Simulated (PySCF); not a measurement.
## Correlation energy of At²⁺ (astatine, charge +2)

[Xe] 4f14 5d10 6s2 6p2 7s1, high-spin 4P determinant (an excited configuration). All numbers are calculated (PySCF 2.14, the spin-free X2C one-electron Hamiltonian (Gaussian nucleus), in aug-cc-pwCVTZ-DK3). Frozen: [Kr] 4d10 4f14; 23 electrons correlated.

MP2 pair energies summed by pair of shells (mhartree):

```json
{"pair": "5d-5d", "energy": "-287.81", "share (%)": "40.5"}
{"pair": "5p-5d", "energy": "-109.90", "share (%)": "15.5"}
{"pair": "5d-6s", "energy": "-96.77", "share (%)": "13.6"}
{"pair": "5d-6p", "energy": "-57.47", "share (%)": "8.1"}
{"pair": "5p-5p", "energy": "-31.57", "share (%)": "4.4"}
{"pair": "6s-6p", "energy": "-26.44", "share (%)": "3.7"}
{"pair": "5s-5d", "energy": "-19.90", "share (%)": "2.8"}
{"pair": "5s-5p", "energy": "-14.05", "share (%)": "2.0"}
{"pair": "5p-6s", "energy": "-13.25", "share (%)": "1.9"}
{"pair": "6s-6s", "energy": "-11.96", "share (%)": "1.7"}
{"pair": "5d-7s", "energy": "-10.70", "share (%)": "1.5"}
{"pair": "6s-7s", "energy": "-7.71", "share (%)": "1.1"}
{"pair": "6p-7s", "energy": "-7.04", "share (%)": "1.0"}
{"pair": "5p-6p", "energy": "-6.68", "share (%)": "0.9"}
{"pair": "6p-6p", "energy": "-4.05", "share (%)": "0.6"}
{"pair": "5s-5s", "energy": "-2.62", "share (%)": "0.4"}
{"pair": "5s-6s", "energy": "-1.36", "share (%)": "0.2"}
{"pair": "5p-7s", "energy": "-1.06", "share (%)": "0.1"}
{"pair": "5s-6p", "energy": "-0.73", "share (%)": "0.1"}
{"pair": "5s-7s", "energy": "-0.11", "share (%)": "0.0"}
```

Total MP2 correlation energy: -711.16 mhartree.

Same-spin part -254.88 and opposite-spin part -456.29 mhartree; SCS-MP2 scales them by 1/3 and 6/5 to -632.50 mhartree.

Spin-orbit coupling is strong in this species, so the high-spin LS determinant is a model state.
